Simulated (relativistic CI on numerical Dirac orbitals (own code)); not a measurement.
Energy levels of Ra34+

Method of calculation: Dirac-Coulomb-Breit CI, separate exchange-only KLI orbitals for each configuration, model QED (radiative potential, 1s self-energy scaled to tabulated hydrogen-like ionisation energies), unscaled Slater integrals (own radial code, finite nucleus).

CI space (outside the closed core [Ar] 3d10 4p6): 4s2 4d10 4f8, 4s2 4d9 4f9, 4s2 4d10 4f7 5s, 4s2 4d8 4f10, 4s2 4d10 4f6 5s2, 4s 4d10 4f9, 4s2 4d10 4f7 6s, 4d10 4f10, 4s2 4d10 4f7 7s, 4s 4d10 4f7 5s2. Levels of other configurations are missing.

The lowest level is 4s2 4d10 4f8 7F_6, with 45 % of that term; Hund's rules for 4s2 4d10 4f8 give 7F with J = 6, in agreement.

```csv
No.,Configuration,Term,J,E (cm⁻¹),%,Landé g,Lifetime (s)
1,4s2 4d10 4f8,7F,6,0.0,45,1.356,
2,4s2 4d10 4f8,5D,4,14997.0,32,1.340,1.32e+04
3,4s2 4d10 4f8,5D,2,42340.2,25,1.370,2.42e+02
4,4s2 4d10 4f8,7F,5,44639.0,63,1.406,2.73e-04
5,4s2 4d10 4f8,7F,3,56770.0,47,1.393,2.56e-04
6,4s2 4d10 4f8,7F,0,64676.9,36,,3.37e+02
7,4s2 4d10 4f8,7F,6,68094.0,27,1.117,1.20e-04
8,4s2 4d10 4f8,7F,1,71139.7,50,1.400,4.83e-04
9,4s2 4d10 4f8,7F,4,88682.3,22,1.109,1.26e-04
10,4s2 4d10 4f8,5L,10,96883.8,47,1.123,
11,4s2 4d10 4f8,3I,7,99662.2,24,1.107,3.56e-04
12,4s2 4d10 4f8,5H,5,108814.0,23,1.117,1.30e-04
13,4s2 4d10 4f8,7F,4,110228.0,42,1.386,6.33e-05
14,4s2 4d10 4f8,3K,8,111563.6,29,1.104,3.62e-02
15,4s2 4d10 4f8,5G,3,115418.6,27,0.926,1.76e-04
16,4s2 4d10 4f8,5L,9,117174.5,36,1.117,6.86e-03
17,4s2 4d10 4f8,7F,2,119741.0,47,1.271,7.10e-05
18,4s2 4d10 4f8,3H,6,122344.0,19,1.065,4.34e-04
19,4s2 4d10 4f8,5G,5,124435.6,23,1.158,1.05e-04
20,4s2 4d10 4f8,5G,2,126301.4,44,0.735,1.54e-04
21,4s2 4d10 4f8,3I,7,135066.7,25,1.093,1.62e-03
22,4s2 4d10 4f8,3H,6,138131.3,22,1.077,6.78e-05
23,4s2 4d10 4f8,7F,0,140862.1,39,,5.06e-05
24,4s2 4d10 4f8,5F,4,142040.8,30,1.227,6.47e-04
25,4s2 4d10 4f8,5D,3,144453.3,32,1.336,2.68e-04
26,4s2 4d10 4f8,3H,5,144921.4,23,1.182,7.87e-05
27,4s2 4d10 4f8,5P,2,148677.1,28,1.539,4.24e-04
28,4s2 4d10 4f8,3H,4,153235.6,34,0.892,6.44e-04
29,4s2 4d10 4f8,5H,7,156005.6,41,1.101,1.50e-04
30,4s2 4d10 4f8,5G,6,156163.3,31,1.189,5.71e-04
```

Energies count from the lowest computed level; lifetimes are radiative, by E1, M1, E2, M2 decay to levels of this space only; some are left blank where a channel outside the calculation adds to the decay or the decay crosses a small, uncertain gap.

The mean weight of the leading LS term, summed over parents, in these 30 levels is 34 %, and that of the leading jj configuration (from the same eigenvectors) 68 %, so jj coupling describes them better and the LS labels are nominal.

At this charge energies of transitions that change n are usually good to better than 1 %, and those within a shell (Δn = 0) to a few per cent. Terms inside the open d or f shell come out 10 to 20 % too wide with unscaled integrals.

LS names give the leading component of a level, which can be under half, so a name can repeat, a term be missing and a line seem to break the LS rules.

Cost: the calculation behind this took 22 s on one thread (processor not recorded).
